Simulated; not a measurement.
Species: Fm XV. Configuration: [Hg] 5f5 6p1. Method: non-relativistic Kohn-Sham, TPSS, spin-polarised, spherical densities, point nucleus; open shells are filled with parallel spins first (spin-orbit coupling, left out, can overturn this in heavy ions); meta-GGA in the generalised Kohn-Sham scheme; relativity is left out, which matters for an element this heavy; computed with a radial shooting solver on a logarithmic mesh with Libxc functionals.

Normalised radial functions P(r) = r R(r), r in bohr:

r,6s up,6s down
0.002081,0.0823,0.0815
0.002775,0.1019,0.1008
0.003701,0.1226,0.1213
0.004897,0.1412,0.1398
0.006531,0.1539,0.1524
0.008711,0.1525,0.1510
0.01153,0.1280,0.1267
0.01537,0.0694,0.0687
0.02034,-0.0231,-0.0229
0.02713,-0.1400,-0.1386
0.03618,-0.2341,-0.2317
0.04788,-0.2344,-0.2319
0.06386,-0.0830,-0.0821
0.08517,0.1801,0.1783
0.1127,0.3479,0.3443
0.1503,0.1878,0.1857
0.2005,-0.2578,-0.2554
0.2652,-0.4783,-0.4732
0.3538,-0.0615,-0.0597
0.4718,0.5881,0.5824
0.6243,0.5322,0.5240
0.8327,-0.3613,-0.3592
1.111,-1.0935,-1.0862
1.469,-0.9553,-0.9578
1.96,-0.3892,-0.4018
2.614,-0.0705,-0.0753
3.459,-0.0051,-0.0057

6s up: eigenvalue -253.66 eV, 5 radial nodes at r = 0.0191, 0.0704, 0.171, 0.363, 0.752 bohr, <r> = 1.24 bohr, 90 % of the charge inside 1.71 bohr. 6s down: eigenvalue -248.81 eV, 5 radial nodes at r = 0.0191, 0.0704, 0.171, 0.363, 0.752 bohr, <r> = 1.24 bohr, 90 % of the charge inside 1.72 bohr.

The run behind this took 0.27 s of wall time on one thread (processor not recorded).
